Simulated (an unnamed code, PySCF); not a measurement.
This unnamed-code input computes a CAM-B3LYP/def2-TZVPD energy:

Unnamed-code input:
```yaml
crystal:
  periodic: [false, false, false]
  atoms:
    - {symbol: C, position_ang: [1.58093010, 0.04953942, -0.02995235]}
    - {symbol: C, position_ang: [0.13464178, 0.21458987, 0.11555594]}
    - {symbol: C, position_ang: [-1.00848071, 0.68539638, 0.42164528]}
    - {symbol: C, position_ang: [-1.20181285, -0.59983899, -0.29285054]}
    - {symbol: H, position_ang: [1.92310216, -0.86717315, 0.45622775]}
    - {symbol: H, position_ang: [1.86685404, -0.00290909, -1.08319088]}
    - {symbol: H, position_ang: [2.09874659, 0.89600882, 0.42635425]}
    - {symbol: H, position_ang: [-1.43097948, -1.51079291, 0.25645335]}
    - {symbol: H, position_ang: [-1.48939321, -0.61325378, -1.34223451]}
basis:
  gaussian:
    orbitals: def2-TZVPD
hamiltonian:
  xc: {name: CAM-B3LYP}
magnetization: {spin_polarized: true, initial_magnetization: 1}
output: {forces: true}
```

Task: Write an input for the same energy in PySCF and say what it gives.

Result: 
```python
from pyscf import gto, scf, dft

mol = gto.M(
    atom='''
    C     1.58093010    0.04953942   -0.02995235
    C     0.13464178    0.21458987    0.11555594
    C    -1.00848071    0.68539638    0.42164528
    C    -1.20181285   -0.59983899   -0.29285054
    H     1.92310216   -0.86717315    0.45622775
    H     1.86685404   -0.00290909   -1.08319088
    H     2.09874659    0.89600882    0.42635425
    H    -1.43097948   -1.51079291    0.25645335
    H    -1.48939321   -0.61325378   -1.34223451
    ''',
    basis='def2-tzvpd',
    charge=0,
    spin=1,
    verbose=4,
)

mf = dft.UKS(mol, xc='camb3lyp').density_fit(auxbasis='def2-universal-jkfit')
mf.grids.level = 3
mf.conv_tol = 1e-9
mf.max_cycle = 100
mf.max_memory = 1500
mf.kernel()
if not mf.converged:
    mf = mf.newton()
    mf.kernel(mf.make_rdm1())
for _ in range(2):
    mo, _, stable, _ = mf.stability(return_status=True)
    if stable:
        break
    mf.kernel(mf.make_rdm1(mo, mf.mo_occ))
mf.analyze()
```
It gives -155.22411 Eh, and the unnamed code -155.22403 Eh, a difference of 0.08 mEh, from the treatment of integrals and grids.

It need not be the lowest isomer of its formula.
